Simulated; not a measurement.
## Reading a saddle point

A first-order saddle point of C$_{3}$H$_{7}$B, singlet, PBE0-D4/def2-TZVP, with one imaginary mode of 472i cm⁻¹:

```
11
angstrom
B -0.0398 -0.3538 -0.8408
C 0.3394 -0.7458 0.8640
H 1.0177 -0.5490 -1.3823
H -0.9709 -1.0841 -1.0631
C -0.4744 1.1999 -0.9441
C -0.2443 1.0790 0.2866
H -0.4714 -0.7828 1.5910
H 1.2359 -0.3234 1.3169
H 0.5702 -1.7723 0.5816
H -0.7826 1.8915 -1.7044
H -0.1799 1.4408 1.2944
```

Basis: def2-TZVPP and def2-QZVPP; cores frozen in the correlated methods. Extrapolation: Hartree–Fock as exp(−7.88 √X), correlation as X^−2.97.

Task: Which contacts change along the imaginary mode, and what lies on either side? (A judgement: the text doesn't fix the answer.)

Result: Computed: The step is CH₅B ([BH2][CH3]) + C₂H₂ (C#C) → C₃H₇B ([BH2][CH][CH][CH3]), with the molecules in contact on both sides. Shortening one way: B1–C5, C2–C6; lengthening the same way: B1–C2.
```
 pair  one side (Å)  saddle (Å)  other side (Å)
B1–C5          2.14        1.62            1.53
C2–C6          2.75        2.00            1.48
B1–C2          1.59        1.79            3.14
```

Task: Which side is lower, and how far does the saddle lie above each? (Judge from chemistry; the value comes from the calculation.)

Result: The calculation gives: The side with B1–C5, C2–C6 short is lower by 40.60 kcal/mol; the saddle lies 56.95 kcal/mol above it and 16.36 kcal/mol above the other (CCSD(T) at an estimated basis limit (MP2 extrapolated from triple and quadruple zeta, plus CCSD(T) − MP2 in triple zeta); electronic energies).

No T1 diagnostic of these runs exceeds 0.015.

Labels in which every atom is bracketed show which atoms are joined, not bond orders.

For scale, one of the runs: CCSD(T)/def2-TZVPP, 222 basis functions, launched by `dft run in.yaml --threads 4 --pin off --events-out ev --progress --plain --max-ram 9574MiB`. Hardware: 4 CPU threads of an AMD EPYC 7R43, shared host. Wall time 59 s; peak host memory 3.7 GiB.
